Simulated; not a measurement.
Correlation energies from several functionals, in hartree. Species: Ca [Ar] 4s2; Lr2+ [Rn] 5f14 7s1; Ga28+ [He] 2s1. All-electron calculation, non-relativistic Kohn-Sham, PBE, spin-polarised, spherical densities, point nucleus. Program: a radial shooting solver on a logarithmic mesh with Libxc functionals. Every spin shell is full or empty, so the densities are truly spherical. Functionals are evaluated on that one density, not self-consistently.

\begin{tabular}{lrrr}
functional & Ca & Lr2+ & Ga28+ \\ \hline
PW92 & -1.5764 & -11.006 & -0.32770 \\
VWN5 & -1.5834 & -11.049 & -0.32854 \\
PZ & -1.5739 & -11.020 & -0.32795 \\
Chachiyo & -1.5489 & -10.897 & -0.32467 \\
PBE & -0.77391 & -6.6309 & -0.058861 \\
PBEsol & -0.90015 & -7.3770 & -0.077813 \\
P86 & -0.88923 & -7.4165 & -0.19955 \\
PW91 & -0.84681 & -7.0922 & -0.086806 \\
AM05 & -1.4325 & -10.431 & -0.28700 \\
OP (B88) & -0.79641 & -5.5729 & -0.089848 \\
TPSS & -0.77939 & -6.6258 & -0.057301 \\
revTPSS & -0.79925 & -6.6707 & -0.059204 \\
r2SCAN & -0.78040 & -6.7019 & -0.062443 \\
B95 & -0.91181 & -8.3099 & -0.11675 \\
Tao-Mo & -0.71722 & -6.5138 & -0.041658 \\
\end{tabular}

Time and hardware: 3 timed runs behind this took 0.08 to 0.39 s of wall time each, on one thread (processor not recorded).
